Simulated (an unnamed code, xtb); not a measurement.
**C4H4ClN3: 7 structures ranked**

7 gas-phase structures of C4H4ClN3, from a drawn sample of its isomers (lower ones may exist). Each was relaxed with GFN2-xTB; where two conformers were screened, the lower at r2SCAN-D4/def2-SVP is listed:

A. `Cl/C=C/c1nc[nH]n1`, a singlet
B. `C=Cc1nc(Cl)n[nH]1`, a singlet
C. `C=Cn1ncnc1Cl`, a singlet
D. `Cc1cnnc(Cl)n1`, a singlet
E. `Cc1nncnc1Cl`, a singlet
F. `Nc1cnncc1Cl`, a singlet
G. `Cc1ncnc(Cl)n1`, a singlet

Task: Estimate their order in r2SCAN-D4/def2-SVP energy at these geometries, lowest first.

Result: Calculated order at r2SCAN-D4/def2-SVP: G (0.0), A (79.4), B (89.7), F (96.5), C (115.9), E (117.9), D (128.3) kJ/mol. Less than 1 kcal/mol parts C and E, so the order within that pair means little.

Energies above the lowest of each column, in kJ/mol; the last columns are at B3LYP-D3(BJ)/def2-SVP geometries and were run for some of them only (a dash: not run or not comparable):

```tsv
structure	GFN2-xTB	HF/STO-3G	r2SCAN-D4/def2-SVP	B3LYP-D3(BJ)/def2-SVP	CCSD(T)/def2-SVP + ΔMP2/def2-TZVPP
G	0.0	0.0	0.0	0.0	0.0
A	99.1	91.8	79.4	84.4	76.6
B	95.8	106.0	89.7	94.2	87.6
F	106.9	112.6	96.5	–	–
C	82.7	123.5	115.9	–	–
E	108.0	84.2	117.9	–	–
D	110.6	89.2	128.3	–	–
```

Every level run on G puts it lowest or level with the lowest. Flexible structures stand in one conformer each, not always the lowest. Frequencies (GFN2-xTB) were run for A, B, G alone. ΔMP2 is the change of the MP2 energy from the smaller to the larger basis.

Over these structures GFN2-xTB departs from r2SCAN-D4/def2-SVP by 14.3 kJ/mol on average once a common shift is removed. The r2SCAN-D4/def2-SVP energy: about 1.8 s on a shared host (unnamed code).

Hardware used for the timed runs behind this: 4 threads of Arm Neoverse V1. The machines were shared with other jobs. The unnamed code was a development build.
